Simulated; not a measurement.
C3H7BO can be A, `B/C(O)=C/C`, or B, `CBC(C)=O`.

Isolated molecules relaxed with PBE0-D4/def2-TZVP; ΔE leaves out vibrations. CCSD(T)/CBS adds triple-zeta CCSD(T) − MP2 to the extrapolated MP2 energy (def2 sets, frozen cores). DFT in def2-TZVPP. B3LYP here is the variant with VWN-RPA as its local correlation; programs differ in this. One conformer a species, not always the lowest.

(1) Which is lower in electronic energy at CCSD(T)/CBS, and by how much? (An estimate is asked.)

(2) Give E(B) − E(A) in kcal/mol with CCSD/def2-TZVPP, B2PLYP, PBE0-D4, ωB97M-V, B3LYP, CCSD(T)/def2-TZVPP, r2SCAN-D4. (An estimate is asked.)

Largest T1 diagnostic: 0.017.

## Answers

(1) The calculation gave: B, by 10.4 kcal/mol.

(2) Computed: CCSD/def2-TZVPP -11.3, B2PLYP -11.8, PBE0-D4 -11.1, ωB97M-V -11.5, B3LYP -11.6, CCSD(T)/def2-TZVPP -11.0, r2SCAN-D4 -12.2. None reverses the order clearly.

From PBE to PBE0 (25 % exact exchange), in def2-TZVPP and without D4, E(B) − E(A) moves by +1.1 kcal/mol. In def2-TZVPP, CCSD(T) changes the Hartree–Fock value by +1.1 kcal/mol (the triples alone add +0.3 kcal/mol) and MP2 changes it by +1.4 kcal/mol.

Wall times of runs on species here (12 atoms): PBE0-D4/def2-TZVPP single point (2 runs), 2.7 to 3.9 s each; CCSD(T)/def2-TZVPP single point (2 runs), 2.7 to 3.8 min each. They ran on 4 threads of Arm Neoverse N1 or Arm Neoverse V1. The hosts were shared with other jobs. The program was a development build.
